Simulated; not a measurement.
`[CH3][AlH][N]([SiH3])[SiH3]` + `[SiH3][TeH]` → `[CH3][AlH][Te][SiH3]` + `[SiH3]N[SiH3]`  (ligand exchange at the Al–N bond)

Gas-phase electronic energies from the program, PBE0-D4/def2-TZVP geometries. CBS: MP2 limit from def2 TZ/QZ plus the TZ coupled-cluster correction, frozen cores. This one scheme is used for every species. Functionals use def2-TZVPP. def2 core potentials past Kr. For Te outer-core shells are correlated without core-valence functions, which leaves a few kJ/mol of doubt a bond. Each species was taken in one conformer, which may not be the lowest.

`[CH3][AlH][N]([SiH3])[SiH3]`:

```xyz
15

C    -2.162   -1.274   -0.627
Al   -0.375   -1.356    0.141
N     0.584    0.167    0.208
Si   -0.071    1.637   -0.442
Si    2.163    0.239    0.919
H    -2.705   -0.375   -0.323
H    -2.762   -2.143   -0.344
H    -2.112   -1.257   -1.721
H     0.307   -2.669    0.701
H     1.014    2.651   -0.542
H    -1.151    2.194    0.418
H    -0.643    1.413   -1.797
H     3.205    0.568   -0.094
H     2.226    1.283    1.979
H     2.481   -1.080    1.524
```

`[SiH3][TeH]`:

Cartesian coordinates in Å:
```
Si -0.276 -0.471 0.352
Te 0.515 1.839 -0.157
H 0.850 -1.437 0.374
H -0.885 -0.377 1.702
H -1.292 -0.924 -0.630
H 1.087 1.369 -1.640
```

`[CH3][AlH][Te][SiH3]`:

Z-matrix (Å, degrees):
```
C
Al 1 1.948
H 1 1.095 2 109.8
H 1 1.095 2 109.9 3 117.0
H 1 1.091 2 114.3 3 -121.3
Te 2 2.532 1 122.7 3 117.6
H 2 1.585 1 122.5 3 -62.3
Si 6 2.494 2 93.5 1 0.2
H 8 1.484 6 107.1 2 179.7
H 8 1.485 6 111.2 2 60.4
H 8 1.485 6 111.2 2 -61.0
```

`[SiH3]N[SiH3]`:

Cartesian coordinates in Å:
```
Si -0.026 -0.415 -1.505
N -0.628 -0.044 0.070
Si 0.247 0.423 1.482
H 1.451 -0.507 -1.405
H -0.380 0.625 -2.511
H -0.581 -1.707 -1.995
H -1.634 -0.047 0.163
H 1.689 0.225 1.197
H -0.155 -0.402 2.654
H 0.018 1.849 1.851
```

```tsv
level	ΔE (kJ/mol)
PBE-D4	-26.3
r2SCAN-D4	-21.7
```

What does CCSD(T)/CBS give? (Best estimate.)

The program gave: -23.6 kJ/mol. The listed levels differ from it by -2.7, 1.9 kJ/mol.

Largest T1 diagnostic among the species: 0.011.

The D4 term adds +4.3 kJ/mol with B3LYP and +2.3 kJ/mol with PBE0; it sums over pairs of atoms, weighted by their polarisabilities, and B3LYP, whose exchange is more repulsive, gets the larger term.

B3LYP here is the variant with VWN-RPA as its local correlation; programs differ in this.

CCSD(T)/CBS has its own doubt, a few kJ/mol and more with outer-core shells, so smaller differences from it don't rank the levels.

Wall times of runs on species here (6 to 15 atoms): PBE-D4/def2-TZVPP single point (4 runs), 1.8 to 3.6 s each on 2 to 4 threads, plus one NVIDIA H100 GPU for one of the runs; r2SCAN-D4/def2-TZVPP single point (4 runs), 2.6 to 7 s each on 2 to 4 threads, plus one NVIDIA H100 GPU for one of the runs; CCSD(T)/def2-TZVPP single point (4 runs), 6.5 s to 4.3 min each on 2 to 4 threads, plus one NVIDIA H100 GPU for 2 of the runs; PBE0-D4/def2-TZVP vibrational analysis (2 runs), 53 s to 2.8 min each on 2 threads. They ran on AMD EPYC 7R13 or Arm Neoverse V1 (where recorded). Some hosts and some GPUs were shared with other jobs. The program was a development build.
